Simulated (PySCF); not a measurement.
An equivalent PySCF input for Hs⁷⁶⁺ (hassium, charge +76), [Ar] 3d10 4s2 4p2, high-spin 3P determinant, with no relativity, point nucleus:

```python
from pyscf import gto, scf, dft, mp, cc
mol = gto.M(atom="Hs 0 0 0", charge=76, spin=2, symmetry="D2h",
            basis=gto.etbs([(0, 17, 15, 2.5), (1, 11, 19, 2.5), (2, 7, 34, 2.5), (3, 4, 87, 2.7), (4, 4, 130, 2.7)]))
mf = scf.UHF(mol)
mf.irrep_nelec = {'Ag': (6, 6), 'B1g': (1, 1), 'B2g': (1, 1), 'B3g': (1, 1), 'B1u': (3, 2), 'B2u': (3, 2), 'B3u': (2, 2)}
mf.kernel()
```

It reaches the same state as the run whose output follows, and the same energy. The run itself started from symmetry-adapted Hartree-Fock orbitals and held the occupation by maximum overlap, so the iterations belong to that start.

```
SCF conv_tol = 1e-09
number electrons alpha = 17  beta = 15
cycle= 1 E= -31988.2311458314  delta_E= -0.0119  |g|= 0.0833  |ddm|= 0.0939
cycle= 2 E= -31988.2314853815  delta_E= -0.00034  |g|= 0.015  |ddm|= 0.0164
cycle= 3 E= -31988.23149676  delta_E= -1.14e-05  |g|= 0.000164  |ddm|= 0.00357
cycle= 4 E= -31988.2314967609  delta_E= -8.26e-10  |g|= 1.69e-05  |ddm|= 2.6e-05
converged SCF energy = -31988.2314967609  <S^2> = 2.0012146  2S+1 = 3.0008096
```

A non-relativistic calculation at this Z misses sizeable relativistic shifts. Spin-orbit coupling is strong in this species (close to jj coupling), so the high-spin LS determinant is a model state, not a physical level.
